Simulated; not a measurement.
Reactions of C$_{2}$H$_{9}$BN$_{2}$, SMILES `CNBCN`.

Gas-phase electronic energies from the program, PBE0-D4/def2-TZVP geometries. CCSD(T)/CBS is the MP2 limit (def2-TZVPP, def2-QZVPP) plus CCSD(T) − MP2 in def2-TZVPP, frozen cores. This one scheme is used for every species. For Br, Ge outer-core shells are correlated without core-valence functions, which leaves a few kJ/mol of doubt a bond. Scalar relativity is left out up to krypton. One conformer a species, not always the lowest.

```tsv
reaction	MP2/CBS(def2) (eV)
`CNBCN` + `N[SiH](F)S` → `NCBF` + `CN[SiH](N)S`	0.84
`CNBCN` + H₂O → `CNBO` + CH₃NH₂	-1.22
`CNBCN` + `S[SiH](Cl)Cl` → `NCBCl` + `CN[SiH](S)Cl`	0.66
`CNBCN` + `[OH][GeH3]` → `NC[O][GeH3]` + `BNC`	0.46
`CNBCN` + HCl → `CNBCl` + CH₃NH₂	-1.08
`CNBCN` + `OCC=S` → `CNBC=S` + `NCCO`	-0.05
`CNBCN` + `[OH][GeH2][Br]` → `CNBBr` + `N[CH2][GeH2][OH]`	0.07
`CNBCN` + `O=COB(O)S` → `CNBB(O)S` + `NCOC=O`	1.65
`CNBCN` + `CCCO` → `CCBCN` + `CNCO`	1.55
`CNBCN` + `FCBr` → `NCBBr` + `CNCF`	0.07
```

Give the CCSD(T)/CBS values in the same order. (Estimate.)

The calculation gave: 0.85, -1.22, 0.67, 0.42, -1.03, -0.06, 0.10, 1.59, 1.53, 0.11 eV.

Largest T1 diagnostic: 0.016, for `CNBC=S`.

Wall times of runs on species here (2 to 15 atoms): PBE0-D4/def2-TZVPP single point (30 runs), 0.2 to 7.5 s each; PBE0-D4/def2-TZVP vibrational analysis (23 runs), 0.8 s to 4.9 min each. They ran on 2 to 4 threads of various AMD EPYC, Arm Neoverse and Intel Xeon processors (where recorded). Some hosts were shared, so the times are rough. The program was a development build.
